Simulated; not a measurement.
O3.5+, 4.5 electrons, occupied as [He] 2s2 2p(up 0.25, down 0.25) (fractional occupations, a model configuration). All-electron calculation, scalar-relativistic Kohn-Sham, PBE, spin-polarised, spherical densities, point nucleus. Program: a radial shooting solver on a logarithmic mesh with Libxc functionals.

Normalised radial functions P(r) = r R(r), r in bohr:

r             1s       2s      2p
0.008437  0.3427   0.0960  0.0015
0.01031   0.4122   0.1155  0.0022
0.01259   0.4942   0.1384  0.0032
0.01537   0.5901   0.1651  0.0047
0.01863   0.6964   0.1947  0.0069
0.02275   0.8228   0.2298  0.0100
0.02779   0.9650   0.2690  0.0147
0.03394   1.1218   0.3118  0.0213
0.04146   1.2903   0.3571  0.0309
0.05023   1.4577   0.4010  0.0438
0.06135   1.6300   0.4439  0.0626
0.07494   1.7882   0.4792  0.0887
0.09153   1.9170   0.5006  0.1242
0.1118    1.9985   0.5000  0.1719
0.1355    2.0152   0.4698  0.2315
0.1654    1.9537   0.3984  0.3102
0.2021    1.8039   0.2780  0.4070
0.2468    1.5703   0.1046  0.5211
0.2991    1.2859  -0.1083  0.6428
0.3653    0.9603  -0.3645  0.7735
0.4461    0.6467  -0.6292  0.8942
0.5449    0.3853  -0.8655  0.9882
0.6656    0.1979  -1.0286  1.0327
0.8064    0.0880  -1.0788  1.0085
0.985     0.0305  -1.0040  0.9053
1.203     0.0081  -0.8190  0.7343
1.469     0.0015  -0.5776  0.5285
1.795     0.0002  -0.3451  0.3303
2.175     0.0000  -0.1749  0.1787
2.656     0.0000  -0.0681  0.0764
3.244     0.0000  -0.0199  0.0252

1s: eigenvalue -603.09 eV, 0 radial nodes, <r> = 0.199 bohr, 90 % of the charge inside 0.356 bohr. 2s: eigenvalue -90.869 eV, 1 radial node at r = 0.272 bohr, <r> = 0.953 bohr, 90 % of the charge inside 1.47 bohr. 2p: eigenvalue -76.806 eV, 0 radial nodes, <r> = 0.885 bohr, 90 % of the charge inside 1.44 bohr.

Run time: the run behind this needed 0.05 s of wall time on one thread (processor not recorded).
